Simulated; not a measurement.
`BN([SiH3])CC=C` + `CC(O)[SeH]` → `B[Se]C(C)O` + `C=CCN[SiH3]`  (ligand exchange at a B–N bond)

Calculated with an electronic-structure code (gas phase, PBE0-D4/def2-TZVP geometries, no zero-point term in ΔE). CCSD(T)/CBS adds triple-zeta CCSD(T) − MP2 to the extrapolated MP2 energy (def2 sets, frozen cores). DFT in def2-TZVPP. B3LYP here is the variant with VWN-RPA as its local correlation; programs differ in this. For Se outer-core shells are correlated without core-valence functions, which leaves a few kJ/mol of doubt a bond. Scalar relativity is left out up to krypton. One conformer a species, not always the lowest.

```
             level  ΔE (kJ/mol)  difference from CCSD(T)/CBS
            PBE-D4         25.6                         -8.7
         r2SCAN-D4         27.1                         -7.2
           PBE0-D4         29.3                         -5.0
          B3LYP-D4         35.5                          1.2
           ωB97X-V         37.3                          3.0
           ωB97M-V         39.5                          5.2
               PBE         22.0                        -12.3
            r2SCAN         26.1                         -8.2
              PBE0         26.1                         -8.2
   CCSD/def2-TZVPP         37.6                          3.3
CCSD(T)/def2-TZVPP         36.7                          2.4
     HF/def2-QZVPP         37.1                          2.8
    MP2/def2-QZVPP         34.8                          0.5
SCS-MP2/def2-QZVPP         37.1                          2.8
      HF/CBS(def2)         37.3                          3.0
     MP2/CBS(def2)         33.3                         -1.0
       CCSD(T)/CBS         34.3                            0
```

Largest T1 diagnostic among the species: 0.013.

The D4 term adds +5.8 kJ/mol with B3LYP and +3.2 kJ/mol with PBE0; it sums over pairs of atoms, weighted by their polarisabilities, and B3LYP, whose exchange is more repulsive, gets the larger term. From PBE to PBE0 (25 % exact exchange), in def2-TZVPP and without D4, ΔE moves by +4.1 kJ/mol.

CCSD(T)/CBS has its own doubt, a few kJ/mol and more with outer-core shells, so smaller differences from it don't rank the levels.

Wall times of runs on species here (10 to 16 atoms): PBE-D4/def2-TZVPP single point (4 runs), 1.9 to 3.4 s each; B3LYP-D4/def2-TZVPP single point (4 runs), 3.3 to 7.5 s each; wB97X-V/def2-TZVPP single point (4 runs), 4.9 to 11 s each; wB97M-V/def2-TZVPP single point (4 runs), 7 to 16 s each; PBE0-D4/def2-TZVP relaxation (4 runs), 23 s to 4 min each; CCSD(T)/def2-TZVPP single point (4 runs), 1.8 to 6.2 min each. They ran on 4 threads of various AMD EPYC and Arm Neoverse processors (where recorded). Some hosts were shared with other jobs. The program was a development build.
